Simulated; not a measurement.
`C[O][Al]([NH2])[SH]` + H–F → `C[O][Al]([F])[SH]` + NH₃  (ligand exchange at the Al–N bond)

Program: an electronic-structure code. Geometries: PBE0-D4/def2-TZVP. ΔE: electronic, gas phase. CCSD(T)/CBS is the MP2 limit (def2-TZVPP, def2-QZVPP) plus CCSD(T) − MP2 in def2-TZVPP, frozen cores. This one scheme is used for every species. DFT in def2-TZVPP. B3LYP here is the variant with VWN-RPA as its local correlation; programs differ in this. One conformer a species, not always the lowest.

```tsv
level	ΔE (kJ/mol)	difference from CCSD(T)/CBS
PBE-D4	-93.3	1.1
PBE0-D4	-92.0	2.4
ωB97M-V	-96.8	-2.4
B2PLYP	-101.4	-7.0
PBE0	-95.5	-1.1
B3LYP	-104.0	-9.6
HF/def2-TZVPP	-106.7	-12.3
MP2/def2-TZVPP	-94.0	0.4
SCS-MP2/def2-TZVPP	-97.7	-3.3
CCSD(T)/def2-TZVPP	-95.2	-0.8
HF/def2-QZVPP	-108.0	-13.6
MP2/def2-QZVPP	-94.0	0.4
SCS-MP2/def2-QZVPP	-97.6	-3.2
HF/CBS(def2)	-108.2	-13.8
MP2/CBS(def2)	-93.2	1.2
CCSD/CBS(def2)	-96.0	-1.6
CCSD(T)/CBS	-94.4	0
```

Largest T1 diagnostic among the species: 0.012.

The D4 term adds +6.3 kJ/mol with B3LYP and +3.6 kJ/mol with PBE0; it sums over pairs of atoms, weighted by their polarisabilities, and B3LYP, whose exchange is more repulsive, gets the larger term. In def2-TZVPP, CCSD(T) changes the Hartree–Fock value by +11.5 kJ/mol (the triples alone add +1.7 kJ/mol) and MP2 changes it by +12.6 kJ/mol.

CCSD(T)/CBS has its own doubt, a few kJ/mol and more with outer-core shells, so smaller differences from it don't rank the levels.

Wall times of runs on species here (2 to 11 atoms): B97M-V/def2-TZVPP single point (3 runs), 0.45 to 9 s each on 2 to 4 threads; MP2/def2-QZVPP single point, 22 s on 4 threads. They ran on AMD EPYC 7R13 or Arm Neoverse V1 (where recorded). Some hosts were shared with other jobs. The program was a development build.
